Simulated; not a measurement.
Consider the cleavage of the Al–B bond: `C[BH][AlH][F]` + `N[SiH3]` → `[F][AlH][NH][SiH3]` + `BC`.

Computed with an electronic-structure code on PBE0-D4/def2-TZVP structures; ΔE is electronic, products minus reactants. CCSD(T)/CBS adds triple-zeta CCSD(T) − MP2 to the extrapolated MP2 energy (def2 sets, frozen cores). This one scheme is used for every species. DFT in def2-TZVPP. Each species was taken in one conformer, which may not be the lowest.

CCSD(T)/CBS gives -1.47 eV.

(1) Another level gave -1.30 eV. Which?
A. HF/def2-TZVPP
B. LC-ωPBE/def2-TZVPP
C. CAM-B3LYP/def2-TZVPP
D. PBE-D4/def2-TZVPP

Largest T1 diagnostic among the species: 0.012.

Answers

(1) D. PBE-D4 -1.30, CAM-B3LYP -1.47, LC-ωPBE -1.38, HF/def2-TZVPP -1.54 eV.

From PBE to PBE0 (25 % exact exchange), in def2-TZVPP and without D4, ΔE moves by −0.05 eV. Leaving LDA and LC-ωPBE aside and taking each functional with its dispersion term where it has one, the values, not all of them listed here, spread over 0.22 eV, from BHLYP-D4 to PBE-D4. LDA lies −0.05 eV from PBE without D4.

CCSD(T)/CBS has its own doubt, a few kJ/mol and more with outer-core shells, so smaller differences from it don't rank the levels.

Wall-clock times of runs on species here (7 to 9 atoms): PBE0-D4/def2-TZVPP single point (4 runs), 0.6 to 3.5 s each; PBE0-D4/def2-TZVP vibrational analysis (4 runs), 15 s to 2.1 min each. They ran on 2 to 4 threads of Arm Neoverse V1 or Arm Neoverse V2 (where recorded). Some hosts were shared, and the program was a development build.
